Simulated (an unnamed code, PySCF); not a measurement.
Species: 2-methyl-N-silylpropan-2-amine, C$_{4}$H$_{13}$NSi (charge 0, singlet). SMILES: CC(C)(C)N[SiH3]
Structure (B3LYP-D3(BJ)/def2-TZVP (unnamed code) minimum search):
```
C
N 1 1.4710
H 2 1.0095 1 112.15
C 1 1.5300 2 109.01 3 168.90
H 4 1.0905 1 110.82 2 -58.29
H 4 1.0905 5 108.55 1 121.18
H 4 1.0928 5 108.34 6 116.29
C 1 1.5313 2 108.26 3 49.80
H 8 1.0906 1 110.42 2 59.86
H 8 1.0916 9 108.75 1 -122.06
H 8 1.0930 9 108.17 10 -116.78
C 1 1.5364 2 110.56 3 -70.46
H 12 1.0911 1 110.53 2 -60.03
H 12 1.0921 13 108.02 1 -120.89
H 12 1.0924 13 108.33 14 -116.84
Si 2 1.7211 3 115.55 1 -158.28
H 16 1.4815 2 105.72 3 -16.18
H 16 1.4826 17 109.51 2 120.96
H 16 1.4896 17 108.63 18 115.63
```
Charge 0, spin multiplicity 1.

Wanted: atomisation energy, in kcal/mol. Terms: six Cartesian d functions in 6-31G* and its kin unless marked 5d; atomisation electronic, to ground-state atoms; non-relativistic; no dispersion term unless named; valence correlation only; open shells spin-unrestricted; spin-orbit terms left out. CBS marks a two-point X^-3 extrapolation of the correlation energy; Hartree-Fock from the larger set. The bracket is a focal-point correction in the basis named. Ab initio and DFT rows: single points at B3LYP-D3(BJ) geometries (unnamed code).

| species | coefficient | E at M06-2X/6-31G* (5d) (PySCF), Eh | E at B3LYP/def2-TZVPD (unnamed code), Eh |
|---|---|---|---|
| CC(C)(C)N[SiH3] | -1 | -504.34728 | -504.63495 |
| C atom | +4 | -37.82757 | -37.85953 |
| H atom | +13 | -0.49667 | -0.50215 |
| N atom | +1 | -54.56667 | -54.60405 |
| Si atom | +1 | -289.32340 | -289.39218 |

Coupled cluster (unnamed code) is a level with limits of its own, used here on species with T1 under 0.025 (0.045 for open shells) and stable references: RI-MP2/CBS(aug-cc-pV(T+d)Z,aug-cc-pV(Q+d)Z)+[CCSD(T)-MP2]/aug-cc-pV(T+d)Z. Value to compare with, RI-MP2/CBS(aug-cc-pV(T+d)Z,aug-cc-pV(Q+d)Z)+[CCSD(T)-MP2]/aug-cc-pV(T+d)Z (unnamed code): 1694.1 kcal/mol. 1 Eh = 627.5095 kcal/mol.

Compute it at each level from the table, and compare with RI-MP2/CBS(aug-cc-pV(T+d)Z,aug-cc-pV(Q+d)Z)+[CCSD(T)-MP2]/aug-cc-pV(T+d)Z (unnamed code).


- M06-2X/6-31G* (5d): the sum of coefficient times E is 2.69022 Eh, or 1688.14 kcal/mol. Result: 1688.1 kcal/mol. Its difference against RI-MP2/CBS(aug-cc-pV(T+d)Z,aug-cc-pV(Q+d)Z)+[CCSD(T)-MP2]/aug-cc-pV(T+d)Z (unnamed code) is -6.0 kcal/mol.
- B3LYP/def2-TZVPD: the sum of coefficient times E is 2.67265 Eh, or 1677.11 kcal/mol. Result: 1677.1 kcal/mol. Its difference against RI-MP2/CBS(aug-cc-pV(T+d)Z,aug-cc-pV(Q+d)Z)+[CCSD(T)-MP2]/aug-cc-pV(T+d)Z (unnamed code) is -17.0 kcal/mol.
